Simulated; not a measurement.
The numbers below are computed, except where a source is named.
Species: Ca4+. Configuration: [Ne] 3s2 3p4 (the NIST ground configuration).

Code: a radial shooting solver on a logarithmic mesh with Libxc functionals. Model: scalar-relativistic Kohn-Sham, SCAN, spin-polarised, spherical densities, finite nucleus; open shells are filled with parallel spins first; meta-GGA in the generalised Kohn-Sham scheme; Fermi nuclear charge, rms radius 3.4776 fm.

Energy parts (eV):
total: -18383.778
kinetic: 18512.893
electron-nucleus: -42780.710
Hartree: 6828.712
exchange-correlation: -944.672

Orbitals (lengths in bohr, moments of r in powers of bohr):
orbital  occ.  eigenvalue (eV)  <1/r>      <r>     <r^2>      <r^4>
1s up       1        -4027.721  19.73  0.07687  0.007950  0.0001632
1s down     1        -4026.764  19.74  0.07685  0.007947  0.0001631
2s up       1        -478.9494  4.073   0.3624    0.1556    0.04302
2s down     1        -478.4414  4.070   0.3624    0.1554    0.04271
2p up       3        -397.4680  3.963   0.3263    0.1317    0.03619
2p down     3        -396.4558  3.960   0.3264    0.1316    0.03594
3s up       1        -100.9251  1.274    1.095     1.369      2.894
3s down     1         -96.5699  1.262    1.104     1.395      3.027
3p up       3         -79.7091  1.174    1.155     1.544      3.842
3p down     1         -75.5057  1.163    1.168     1.583      4.088

The highest occupied level is 3p down at -75.506 eV. Summed over all electrons, <r^2> = 10.10 bohr^2, which gives a Langevin (diamagnetic) susceptibility term of -8 x 10^-6 cm^3/mol. The electron density at the nucleus is 6190 e/bohr^3 (large components only).

Empty levels of this run are not shown, since the potential may be unsettled where no density lies.

Run time: the run behind this took 0.17 s (wall time) on one thread (processor not recorded).
